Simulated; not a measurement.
One change: `BC([SiH3])Cl` becomes `BC(F)[SiH3]`.

PBE0-D4/def2-TZVP geometries, multiplicity 1.

```json
{"property": "HOMO energy (B3LYP/def2-TZVPP) / eV", "`BC([SiH3])Cl`": "-7.80"}
{"property": "HOMO energy (PBE/def2-TZVPP) / eV", "`BC([SiH3])Cl`": "-6.75"}
{"property": "HOMO energy (ωB97M-V/def2-TZVPP) / eV", "`BC([SiH3])Cl`": "-10.28"}
{"property": "HOMO–LUMO gap (PBE0/def2-TZVPP) / eV", "`BC([SiH3])Cl`": "6.24"}
{"property": "size of the dipole moment (B3LYP/def2-TZVPP) / D", "`BC([SiH3])Cl`": "1.52"}
{"property": "size of the dipole moment (ωB97M-V/def2-TZVPP) / D", "`BC([SiH3])Cl`": "1.52"}
```

Question: What does the change do to each property? (Best estimate.)

Answer: the program gave:
| property | `BC(F)[SiH3]` | shift |
| --- | --- | --- |
| HOMO energy (B3LYP/def2-TZVPP) / eV | -8.20 | -0.40 |
| HOMO energy (PBE/def2-TZVPP) / eV | -7.01 | -0.26 |
| HOMO energy (ωB97M-V/def2-TZVPP) / eV | -10.68 | -0.40 |
| HOMO–LUMO gap (PBE0/def2-TZVPP) / eV | 6.87 | 0.63 |
| size of the dipole moment (B3LYP/def2-TZVPP) / D | 1.57 | 0.05 |
| size of the dipole moment (ωB97M-V/def2-TZVPP) / D | 1.56 | 0.04 |

With PBE0 the HOMO falls by 0.38 eV and the LUMO rises by 0.25 eV, so the gap widens by about 0.63 eV. PBE moves the HOMO by -0.26 eV and ωB97M-V by -0.40 eV. Dipoles are sizes alone; their direction can turn.

B3LYP here is the variant with VWN-RPA as its local correlation; programs differ in this.

Positive LUMOs are unbound, so they and the gaps depend on the basis.

Wall times of runs on species here (10 atoms): PBE0-D4/def2-TZVPP single point (2 runs), 3.3 to 7.5 s each; B97M-V/def2-TZVPP single point (2 runs), 13 to 19 s each; wB97M-V/def2-TZVPP single point (2 runs), 13 to 25 s each; PBE0-D4/def2-TZVP relaxation (2 runs), 55 to 69 s each; PBE0-D4/def2-TZVP vibrational analysis (2 runs), 2.2 to 4.4 min each. They ran on 2 threads of Arm Neoverse V1 or Intel Xeon Platinum 8259CL. The hosts were shared with other jobs. The program was a development build.
